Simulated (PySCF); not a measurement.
Species: C3H6BrFSi.
SMILES: `C=CC[Si@@H](F)Br`

Torsions of this conformer, `[CH2:1]=[CH:2][CH2:3][Si@@H:4]([F:5])[Br:6]`: C1–C2–C3–Si4 -102°, C2–C3–Si4–F5 -179°.

The closed-shell ground state was solved at several levels (PySCF, density fitting, gas phase). The structure is a single PBE0-D3(BJ)/def2-SVP conformer in the gas phase; no vibrational or solvent corrections. Relativistic effects, spin–orbit coupling among them, are left out although an element past zinc is present.

```json
{"level": "PBE0/6-31G", "basis functions": "88", "total energy (Eh)": "-3080.3511", "HOMO (eV)": "-7.59", "LUMO (eV)": "-0.06", "gap (eV)": "7.53", "dipole (D)": "2.96"}
{"level": "B97-2/pcSseg-1", "basis functions": "163", "total energy (Eh)": "-3081.8304", "HOMO (eV)": "-7.36", "LUMO (eV)": "-0.33", "gap (eV)": "7.03", "dipole (D)": "1.97"}
{"level": "LC-wPBE/def2-SVPD", "basis functions": "196", "total energy (Eh)": "-3080.3882", "HOMO (eV)": "-10.31", "LUMO (eV)": "1.80", "gap (eV)": "12.11", "dipole (D)": "2.06"}
{"level": "PBE0/cc-pVDZ", "basis functions": "131", "total energy (Eh)": "-3080.8288", "HOMO (eV)": "-7.46", "LUMO (eV)": "-0.11", "gap (eV)": "7.35", "dipole (D)": "2.00"}
{"level": "OPBE/pcSseg-1", "basis functions": "163", "total energy (Eh)": "-3081.8062", "HOMO (eV)": "-6.44", "LUMO (eV)": "-1.15", "gap (eV)": "5.29", "dipole (D)": "1.87"}
{"level": "CAM-B3LYP/pcSseg-1", "basis functions": "163", "total energy (Eh)": "-3081.2585", "HOMO (eV)": "-8.91", "LUMO (eV)": "0.89", "gap (eV)": "9.80", "dipole (D)": "1.95"}
{"level": "LDA/def2-SVPD", "basis functions": "196", "total energy (Eh)": "-3074.5275", "HOMO (eV)": "-6.68", "LUMO (eV)": "-1.63", "gap (eV)": "5.05", "dipole (D)": "1.95"}
{"level": "KT2/pcSseg-1", "basis functions": "163", "total energy (Eh)": "-3096.8579", "HOMO (eV)": "-6.48", "LUMO (eV)": "-1.29", "gap (eV)": "5.19", "dipole (D)": "1.85"}
```

**Question.** What might PBE0/pcSseg-1 (163 basis functions) give for the same quantities?

**Answer.** Total energy -3080.5489 Eh, HOMO -7.61 eV, LUMO -0.29 eV, gap 7.32 eV, dipole 1.97 D.

**Question.** Over all these levels, which gives the widest orbital gap and which the narrowest?

**Answer.** LC-wPBE/def2-SVPD (range-separated hybrid) has the widest, 12.11 eV, and LDA/def2-SVPD (LDA) the narrowest, 5.05 eV. The two share the basis. From the narrowest to the widest the HOMO moves by -3.63 eV and the LUMO by +3.43 eV.

**Question.** How much does the basis alone move the frontier levels among the 3 PBE0 rows (the withheld one included)?

**Answer.** The HOMO by 0.15 eV and the LUMO by 0.23 eV. By rising basis size (HOMO, LUMO in eV): 6-31G -7.59, -0.06; cc-pVDZ -7.46, -0.11; pcSseg-1 -7.61, -0.29.

**Question.** In the pcSseg-1 basis, how does the gap go with the fixed share of exact exchange?

**Answer.** KT2 (0 %) 5.19 eV; OPBE (0 %) 5.29 eV; B97-2 (21 %) 7.03 eV; PBE0 (25 %) 7.32 eV. Each rise in the share widens the gap here.

**Question.** How far do the dipole and the HOMO energy spread over the levels?

**Answer.** The dipole runs from 1.85 to 2.96 D (mean 2.06 D) and the HOMO from -10.31 to -6.44 eV.

Cost: 9 timed runs behind this (inputs of 12 atoms) needed 7.9 s to 2.2 min of wall time each (median 20 s), on one thread of Arm Neoverse V1 or Arm Neoverse V2. For example: PBE0/6-31G NMR shielding, 7.9 s; PBE0/pcSseg-1 NMR shielding, 14 s; B97-2/pcSseg-1 NMR shielding, 14 s; OPBE/pcSseg-1 NMR shielding, 25 s; KT2/pcSseg-1 NMR shielding, 27 s; TDDFT LDA/def2-SVPD, 2.2 min. Each time covers all that its run computed. The hosts were shared, so the times are rough.
